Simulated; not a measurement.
`F[CH2][AlH][F]` + `FC(F)(Br)I` → `F[CH2][AlH][I]` + `FC(F)(F)Br`  (formal exchange of groups at the Al–F bond)

Gas-phase electronic energies from the program, PBE0-D4/def2-TZVP geometries. CCSD(T)/CBS is the MP2 limit (def2-TZVPP, def2-QZVPP) plus CCSD(T) − MP2 in def2-TZVPP, frozen cores. DFT in def2-TZVPP. B3LYP here is the variant with VWN-RPA as its local correlation; programs differ in this. def2 core potentials past Kr. For Br, I outer-core shells are correlated without core-valence functions, which leaves a few kJ/mol of doubt a bond. Scalar relativity is left out up to krypton. One conformer a species, not always the lowest.

`F[CH2][AlH][F]`:

Z-matrix (Å, degrees):
```
C
Al 1 1.974
F 1 1.392 2 112.9
H 1 1.099 2 111.0 3 121.4
H 1 1.099 2 111.1 3 -121.4
F 2 1.646 1 119.6 3 0.1
H 2 1.578 1 122.4 3 -180.0
```

`FC(F)(Br)I`:

Cartesian coordinates in Å:
```
F -0.846 -0.067 -1.134
C -0.019 -0.109 -0.098
F 0.320 -1.376 0.103
Br 1.572 0.910 -0.518
I -1.027 0.643 1.647
```

`F[CH2][AlH][I]`:

Cartesian coordinates in Å:
```
F 1.085 1.105 -1.065
C 0.944 0.072 -0.144
Al -0.939 -0.295 0.337
I -2.735 1.052 -0.676
H 1.528 0.331 0.750
H 1.418 -0.825 -0.564
H -1.302 -1.440 1.362
```

`FC(F)(F)Br`:

Z-matrix (Å, degrees):
```
C
F 1 1.321
F 1 1.321 2 108.8
Br 1 1.931 2 110.1 3 -120.8
F 1 1.321 2 108.8 3 118.4
```

CCSD(T)/CBS gives +1.9 kJ/mol.

(1) Another level gave +18.3 kJ/mol. Which?
A. CCSD(T)/def2-TZVPP
B. B3LYP-D4/def2-TZVPP
C. BLYP-D4/def2-TZVPP
D. PBE-QIDH/def2-TZVPP

Largest T1 diagnostic among the species: 0.012.

Answers

(1) C. BLYP-D4 18.3, CCSD(T)/def2-TZVPP -6.3, B3LYP-D4 3.5, PBE-QIDH -19.2 kJ/mol.

From PBE to PBE0 (25 % exact exchange), in def2-TZVPP and without D4, ΔE moves by −14.6 kJ/mol. At CCSD(T), def2-SVP lies −37.8 kJ/mol from the extrapolated value and def2-TZVPP −8.2 kJ/mol. In def2-TZVPP, CCSD(T) changes the Hartree–Fock value by +34.7 kJ/mol (the triples alone add +4.4 kJ/mol) and MP2 changes it by +41.9 kJ/mol.

CCSD(T)/CBS has its own doubt, a few kJ/mol and more with outer-core shells, so smaller differences from it don't rank the levels.

Wall-clock times of runs on species here (5 to 7 atoms): BLYP-D4/def2-TZVPP single point (4 runs), 0.95 to 2.1 s each on 2 to 4 threads; CCSD(T)/def2-SVP single point (4 runs), 1.6 to 4.4 s each on 2 to 4 threads; B3LYP-D4/def2-TZVPP single point (4 runs), 1.9 to 4.7 s each on 2 to 4 threads; CCSD(T)/def2-QZVPP single point, 17 s on one NVIDIA H100 GPU, with 2 threads; PBE0-D4/def2-TZVP relaxation (4 runs), 11 to 23 s each on 2 to 4 threads; PBE0-D4/def2-TZVP vibrational analysis (4 runs), 26 s to 1.8 min each on 2 to 4 threads. They ran on Arm Neoverse V1 or Arm Neoverse V2 (where recorded). Some hosts and some GPUs were shared, and the program was a development build.
